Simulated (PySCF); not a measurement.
H$_{7}$BSi$_{2}$ (SMILES [SiH3]B[SiH3]), singlet, at a GFN2-xTB geometry; PBE/6-31G*, IEF-PCM(water) run with PySCF.

PySCF was given this input:
```python
from pyscf import gto, scf, dft, solvent

mol = gto.Mole()
mol.atom = '''
    B    -0.53881916   -0.42376243   -0.39922151
    H    -1.29915208   -1.06948163   -1.02229106
    Si   -0.50989329    1.51893592   -0.68193225
    H     0.69813883    1.93285631   -1.41822402
    H    -0.49957545    2.29606250    0.56892354
    H    -1.63120384    2.07956562   -1.45491237
    Si    0.67340646   -1.38055700    0.81395148
    H     1.37715852   -0.55187919    1.80548217
    H     1.73826212   -2.06879737    0.06145749
    H     0.02128332   -2.43681887    1.60740271
'''
mol.basis = '6-31g*'
mol.verbose = 4
mol.build()

mf = dft.RKS(mol)
mf.xc = 'pbe'
mf = mf.PCM()
mf.with_solvent.method = 'IEF-PCM'
mf.with_solvent.eps = 78.3553
mf.kernel()
```

It wrote (shortened):

```
PySCF version 2.14.0

[INPUT] verbose = 4
[INPUT] num. atoms = 10
[INPUT] num. electrons = 40
[INPUT] charge = 0
[INPUT] spin (= nelec alpha-beta = 2S) = 0
[INPUT] symmetry False subgroup None
[INPUT] Mole.unit = angstrom
[INPUT] Symbol           X                Y                Z      unit          X                Y                Z       unit  Magmom
[INPUT]  1 B     -0.538819160000  -0.423762430000  -0.399221510000 AA   -1.018220643068  -0.800794934580  -0.754419316935 Bohr   0.0
[INPUT]  2 H     -1.299152080000  -1.069481630000  -1.022291060000 AA   -2.455041625359  -2.021027375953  -1.931850122991 Bohr   0.0
[INPUT]  3 Si    -0.509893290000   1.518935920000  -0.681932250000 AA   -0.963558670853   2.870372889564  -1.288665188008 Bohr   0.0
[INPUT]  4 H      0.698138830000   1.932856310000  -1.418224020000 AA    1.319291185624   3.652569064037  -2.680054981080 Bohr   0.0
[INPUT]  5 H     -0.499575450000   2.296062500000   0.568923540000 AA   -0.944060779056   4.338929289884   1.075109676418 Bohr   0.0
[INPUT]  6 H     -1.631203840000   2.079565620000  -1.454912370000 AA   -3.082528510939   3.929809479861  -2.749385914542 Bohr   0.0
[INPUT]  7 Si     0.673406460000  -1.380557000000   0.813951480000 AA    1.272553779913  -2.608874629351   1.538145375884 Bohr   0.0
[INPUT]  8 H      1.377158520000  -0.551879190000   1.805482170000 AA    2.602452432911  -1.042900522947   3.411866824085 Bohr   0.0
[INPUT]  9 H      1.738262120000  -2.068797370000   0.061457490000 AA    3.284839339506  -3.909460436520   0.116137824403 Bohr   0.0
[INPUT] 10 H      0.021283320000  -2.436818870000   1.607402710000 AA    0.040219645821  -4.604920279472   3.037550893784 Bohr   0.0

nuclear repulsion = 124.89108300709
number of shells = 36
number of NR pGTOs = 157
number of NR cGTOs = 64
basis = 6-31g*
ecp = {}

******** <class 'pyscf.solvent._attach_solvent.PCMRKS'> ********
method = PCMRKS
initial guess = minao
damping factor = 0
level_shift factor = 0
DIIS = <class 'pyscf.scf.diis.CDIIS'>
diis_start_cycle = 1
diis_space = 8
diis_damp = 0
SCF conv_tol = 1e-09
SCF conv_tol_grad = None
SCF max_cycles = 50
direct_scf = True
direct_scf_tol = 1e-13
XC library pyscf.dft.libxc version 7.1.2
    S. Lehtola, C. Steigemann, M. J. T. Oliveira, and M. A. L. Marques,  SoftwareX 7, 1–5 (2018)
XC functionals = pbe
    J. P. Perdew, K. Burke, and M. Ernzerhof,  Phys. Rev. Lett. 77, 3865 (1996)
    J. P. Perdew, K. Burke, and M. Ernzerhof,  Phys. Rev. Lett. 78, 1396 (1997)
    J. P. Perdew, K. Burke, and M. Ernzerhof,  Phys. Rev. Lett. 77, 3865 (1996)
    J. P. Perdew, K. Burke, and M. Ernzerhof,  Phys. Rev. Lett. 78, 1396 (1997)
radial grids:
    Treutler-Ahlrichs [JCP 102, 346 (1995); DOI:10.1063/1.469408] (M4) radial grids

becke partition: Becke, JCP 88, 2547 (1988); DOI:10.1063/1.454033
pruning grids: <function nwchem_prune>
grids dens level: 3
symmetrized grids: False
atomic radii adjust function: <function treutler_atomic_radii_adjust>
small_rho_cutoff = 0
******** <class 'pyscf.solvent.pcm.PCM'> (In testing) ********

WARN: PCM is an experimental feature. It is still in testing.
Features and APIs may be changed in the future.

lebedev_order = 29 (302 grids per sphere)
eps = 78.3553
frozen = False
Set gradient conv threshold to 3.16228e-05
Initial guess from minao.
tot grids = 121064
PCM E_diel = -0.000383058166117122
Solvent Energy = -0.000383058166117122
init E= -607.38008987401
  HOMO = -0.306494880372523  LUMO = -0.177579762795452  gap/eV = 3.50796
PCM E_diel = -0.000819993868116603
Solvent Energy = -0.000819993868116603
cycle= 1 E= -607.557851687152  delta_E= -0.178  |g|= 0.169  |ddm|= 2.54
  HOMO = -0.224045815221687  LUMO = -0.104332848794432  gap/eV = 3.25756
PCM E_diel = -0.00218809904303663
Solvent Energy = -0.00218809904303663
cycle= 2 E= -607.562688109313  delta_E= -0.00484  |g|= 0.136  |ddm|= 0.459
  HOMO = -0.255703214817418  LUMO = -0.137743083500663  gap/eV = 3.20986
PCM E_diel = -0.000773403331261097
Solvent Energy = -0.000773403331261097
cycle= 3 E= -607.569576135267  delta_E= -0.00689  |g|= 0.0454  |ddm|= 0.252
  HOMO = -0.253147941631268  LUMO = -0.133546765334381  gap/eV = 3.25451
PCM E_diel = -0.00114443841429888
Solvent Energy = -0.00114443841429888
cycle= 4 E= -607.570468960766  delta_E= -0.000893  |g|= 0.00364  |ddm|= 0.0669
  HOMO = -0.253146886568344  LUMO = -0.133615058577649  gap/eV = 3.25263
PCM E_diel = -0.00111772812385356
Solvent Energy = -0.00111772812385356
cycle= 5 E= -607.570474799181  delta_E= -5.84e-06  |g|= 0.000515  |ddm|= 0.00617
  HOMO = -0.25317987742455  LUMO = -0.133624486041166  gap/eV = 3.25327
PCM E_diel = -0.00111612154121384
Solvent Energy = -0.00111612154121384
cycle= 6 E= -607.570474905585  delta_E= -1.06e-07  |g|= 0.000135  |ddm|= 0.00093
  HOMO = -0.253158201878907  LUMO = -0.133610527029922  gap/eV = 3.25306
PCM E_diel = -0.00111675341615673
Solvent Energy = -0.00111675341615673
cycle= 7 E= -607.570474913928  delta_E= -8.34e-09  |g|= 1.99e-05  |ddm|= 0.000235
  HOMO = -0.253158400826938  LUMO = -0.133610665695779  gap/eV = 3.25306
PCM E_diel = -0.00111674566689776
Solvent Energy = -0.00111674566689776
cycle= 8 E= -607.570474914092  delta_E= -1.64e-10  |g|= 4.98e-06  |ddm|= 3.77e-05
  HOMO = -0.253158810921378  LUMO = -0.133611104877472  gap/eV = 3.25306
PCM E_diel = -0.00111669842519846
Solvent Energy = -0.00111669842519846
Extra cycle  E= -607.570474914098  delta_E= -6.59e-12  |g|= 4.2e-06  |ddm|= 1.54e-05
converged SCF energy = -607.570474914098
```
